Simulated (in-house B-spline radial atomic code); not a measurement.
## Binding energies in Ra+

NIST's tabulated ground configuration is [Rn] 7s1; each binding energy is the energy of the ion with one electron taken from that subshell, relaxed, less that of the parent. Computed with a radial B-spline atomic code at the basis-set limit: Dirac-Hartree-Fock, average of configuration, Fermi nucleus of rms radius 5.7211 fm. Energies include first-order Breit, QED and recoil terms.

```tsv
subshell	X-ray name	binding energy (eV)	-ε (eV)	relaxation (eV)
2p1/2	L2	18497.9	18647.8	65.7
2p3/2	L3	15458.4	15568.6	60.4
3p1/2	M2	4504	4556.1	35.2
3d5/2	M5	3121.7	3160.8	34.8
4p3/2	N3	898.9	914.2	13.6
4d3/2	N4	655.3	669.9	13.7
4d5/2	N5	622	635.6	13.3
4f5/2	N6	301	314.4	13.8
4f7/2	N7	293	306.0	13.6
5p1/2	O2	213	218.9	5.2
5p3/2	O3	174	178.8	4.6
5d3/2	O4	86.32	90.23	3.94
5d5/2	O5	80.73	84.39	3.76
6p1/2	P2	30.68	31.85	1.10
6p3/2	P3	24.62	25.47	0.85
7s	-	9.44	9.49	0.04
```

Relaxation = -ε minus the binding energy without Breit, QED and recoil terms.

Emission lines follow as differences of binding energies, with λ = 12398.42 eV·Å / E:

```tsv
line	holes	energy (eV)	wavelength (Å)
L3-M5	2p3/2 → 3d5/2	12336.7	1.005
L2-N4	2p1/2 → 4d3/2	17842.6	0.69488
M5-N7	3d5/2 → 4f7/2	2828.7	4.3831
```

(1) What does it cost to remove both a 4d3/2 and a 5p3/2 electron?

(2) What does it cost to remove both a 4d5/2 and a 6p1/2 electron?

Results:

(1) 851.77 eV, which is 22.42 eV more than the two single binding energies together.

(2) 665.31 eV, which is 12.59 eV more than the two single binding energies together.

Timing: 39 timed runs behind this needed 1.3 to 2.1 s of wall time each (median 1.6 s), on one thread (processor not recorded).
